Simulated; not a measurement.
Isomers of CH$_{4}$OSeSi, relaxed with PBE0-D4/def2-TZVP; electronic energies, one conformer each and not always the lowest. Functionals use def2-TZVPP; CBS adds triple-zeta CCSD(T) − MP2 to the MP2 limit of def2-TZVPP and def2-QZVPP.

Outer-core shells of Se are correlated without core-valence functions. Scalar relativity is left out up to krypton. Spin–orbit coupling is left out.

Problem. Order them by energy at frozen-core CCSD(T)/CBS, lowest first. (Estimate.)
A. `C1O[SiH2][Se]1`
B. `[SeH]C1O[SiH2]1`
C. `O[SiH]1C[Se]1`
D. `O=C([SiH3])[SeH]`

Solution. C (0.0 kcal/mol), A (14.5 kcal/mol), D (51.6 kcal/mol), B (55.7 kcal/mol).

Problem. How do PBE-D4, B3LYP, B2PLYP, r2SCAN-D4 place them (kcal/mol, against `O[SiH]1C[Se]1`)? (An estimate is asked.)

Solution. The program gave:
| isomer | PBE-D4 | B3LYP | B2PLYP | r2SCAN-D4 |
| --- | --- | --- | --- | --- |
| `[SeH]C1O[SiH2]1` | 51.9 | 53.1 | 54.3 | 54.6 |
| `O=C([SiH3])[SeH]` | 43.9 | 44.2 | 47.3 | 47.9 |
| `C1O[SiH2][Se]1` | 14.5 | 13.9 | 14.3 | 15.4 |

B3LYP here is the variant with VWN-RPA as its local correlation; programs differ in this.

Wall times of runs on species here (8 atoms): PBE-D4/def2-TZVPP single point (4 runs), 1.9 to 2.1 s each; PBE0-D4/def2-TZVP vibrational analysis, 93 s. They ran on 4 threads of Arm Neoverse V1 or Arm Neoverse V2. The hosts were shared, and the program was a development build.
